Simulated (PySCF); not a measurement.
## $^{29}$Si chemical shifts

[PySCF: PBE0/pcSseg-1 with gauge-including orbitals; GFN2-xTB geometry; averaged over atoms made equivalent by symmetry, fast rotation or ring inversion; one computed conformer; relativity neglected; in vacuum]

Shieldings were converted by a linear fit to measured shifts: $^{29}$Si: δ = 279.94 − 0.822σ (rms 8.9 ppm, 72 shifts, 25.8 ppm with the 6 outliers that the fit left out vs TMS, solution or neat liquid). A few per cent of atoms miss by over 2 rms, more outside the fitted compound classes.

(1) Give the $^{29}$Si shifts of `CSC1=CC(=O)[C@]1(C)O[SiH3]`, `CO[SiH2]c1ccc(OC)s1`, `C=C[Si@H](Cl)C(=C)O[SiH3]`, `C[SiH2]O[Si@@H](C)S[SiH3]`, `C=C1C[C@@H](CC)[C@H]1N[SiH3]`.

(2) Order these by $^{29}$Si shift, lowest first.
A. C=C[C@@]1(N(C)C)[SiH2][C@@H]1C
B. C#C[C@@H]1C[C@H]1[SiH2]N
C. [SiH3]N[C@H]1[C@H]2CC[C@@H]1CC2

Results:

(1) 
| compound | environment | δ (ppm) |
| --- | --- | --- |
| CSC1=CC(=O)[C@]1(C)O[SiH3] | silicon bonded to O, 3 H | -38.0 |
| CO[SiH2]c1ccc(OC)s1 | silicon bonded to C, O, 2 H | -33.9 |
| [CH2:1]=[CH:2][Si@H:3]([Cl:4])[C:5](=[CH2:6])[O:7][SiH3:8] | Si3: silicon bonded to 2 C, Cl, H | -27.4 |
| [CH2:1]=[CH:2][Si@H:3]([Cl:4])[C:5](=[CH2:6])[O:7][SiH3:8] | Si8: silicon bonded to O, 3 H | -43.3 |
| [CH3:1][SiH2:2][O:3][Si@@H:4]([CH3:5])[S:6][SiH3:7] | Si4: silicon bonded to C, O, S, H | -10.6 |
| [CH3:1][SiH2:2][O:3][Si@@H:4]([CH3:5])[S:6][SiH3:7] | Si2: silicon bonded to C, O, 2 H | -23.3 |
| [CH3:1][SiH2:2][O:3][Si@@H:4]([CH3:5])[S:6][SiH3:7] | Si7: silicon bonded to S, 3 H | -56.9 |
| C=C1C[C@@H](CC)[C@H]1N[SiH3] | silicon bonded to N, 3 H | -54.2 |

(2) A (-95.8 ppm, silicon bonded to 2 C, 2 H, in a 3-membered ring), C (-55.2 ppm, silicon bonded to N, 3 H), B (-37.5 ppm, silicon bonded to C, N, 2 H).

Time and hardware: 8 timed runs behind this (PBE0/pcSseg-1 NMR shielding; inputs of 16 to 24 atoms) needed 25 s to 4.4 min of wall time each (median 69 s), on one thread of Arm Neoverse V1 or Intel Xeon at 2.5 GHz (where recorded). Some hosts were shared with other jobs.
